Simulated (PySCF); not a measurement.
## Spectroscopy problems

[PySCF 2.14: GIAO PBE0/pcSseg-1 shieldings; coordinates at the GFN2-xTB level; averaged over atoms made equivalent by symmetry, fast rotation or ring inversion; gas phase; single conformer; no relativistic terms]

Chemical shifts δ = σref − σ; 1H (σref 31.72), 13C (σref 186.93) against TMS, all at this level. Where no couplings were computed, multiplicities follow the n + 1 count of equivalent neighbours, and m marks all less simple cases (inequivalent or close neighbours, rings, F or P nearby). Shifts are as computed. Against solution values, carbons near 30 ppm lie about +3 ppm off and those near 130 ppm about +5 ppm. Of 1211 compounds with measured shifts, 218 miss one by over three times the rms of a fit or turn the order of signals round; such compounds aren't used in these exercises.

Question: C$_{6}$H$_{10}$N$_{2}$O. 1H NMR (600 MHz, computed): δ 2.99 (sept, 1H), 2.59 (s, 3H), 1.46 (d, 6H). 13C{1H} NMR (computed): δ 180.5 (C), 167.2 (C), 30.7 (CH), 25.1 (CH3), 13.5 (CH3). What is it?

Answer: `Cc1nnc(C(C)C)o1`. Rings plus π bonds: 3 (1 ring in the answer). 5 carbon signals for 6 carbons: some carbons are equivalent by symmetry or fast rotation. Carbon types of the structure: 2 × C, 1 × CH, 3 × CH3, which accounts for all hydrogens. δC 180.5, 167.2: substituted aromatic carbon next to the ring oxygen. δC 25.1: methyl carbon; saturated and bonded to C and H only. δC 13.5: methyl carbon on an aromatic ring; saturated and bonded to C and H only. δH 2.99: hydrogen on an sp3 CH on an aromatic ring; benzylic-type position, deshielded by the ring.

The data come from this structure; uniqueness wasn't tested.

Question: C$_{6}$H$_{10}$N$_{2}$O. 1H NMR (300 MHz, computed): δ 7.01 (s, 1H), 4.30 (s, 3H), 3.68 (s, 3H), 2.37 (s, 3H). 13C{1H} NMR (computed): δ 156.4 (C), 141.8 (CH), 97.9 (C), 58.5 (CH3), 36.7 (CH3), 12.0 (CH3). Give a structure.

Answer: `COc1c(C)cnn1C`. The formula gives 3 degrees of unsaturation (1 ring in the answer). 6 carbon signals for 6 carbons: no two carbons are equivalent. Carbon types of the structure: 2 × C, 1 × CH, 3 × CH3, which accounts for all hydrogens. δC 156.4: aromatic carbon bearing oxygen; σ withdrawal by the attached heteroatom moves it downfield of the ring CH carbons. δC 141.8: aromatic CH next to a ring nitrogen; the adjacent pyridine-type nitrogen withdraws density from it. δC 97.9: substituted aromatic carbon. δC 36.7: methyl carbon bonded to N; the inductive effect lowers its shielding.

The shifts were computed for this structure.

Question: C$_{4}$H$_{6}$N$_{4}$Si. 1H NMR (500 MHz, computed): δ 4.63 (s, 3H), 4.35 (s, 3H). 13C{1H} NMR (computed): δ 151.7, 134.5, 118.0, 41.6. What is it?

Answer: `N#CC1=NN(C)N=C1[SiH3]`. The formula gives 5 degrees of unsaturation (1 ring in the answer). 4 carbon signals for 4 carbons: no two carbons are equivalent. Carbon types of the structure: 3 × C, 1 × CH3, leaving 3 H on heteroatoms. δC 151.7, 134.5: substituted aromatic carbon next to a ring nitrogen. δC 118.0: nitrile carbon; C≡N carbons fall here, among the sp2 signals but without a proton. δC 41.6: methyl carbon bonded to N; the inductive effect lowers its shielding. δH 4.35: hydrogen on a methyl carbon bonded to N; its carbon carries N, an electronegative neighbour.

The shifts were computed for this structure.

Cost: 3 timed runs behind this (PBE0/pcSseg-1 NMR shielding; inputs of 15 to 19 atoms) took 26 s to 1.8 min of wall time each, on one thread of Arm Neoverse V1 or Arm Neoverse V2 (where recorded). Some hosts were shared with other jobs, which can slow a run.
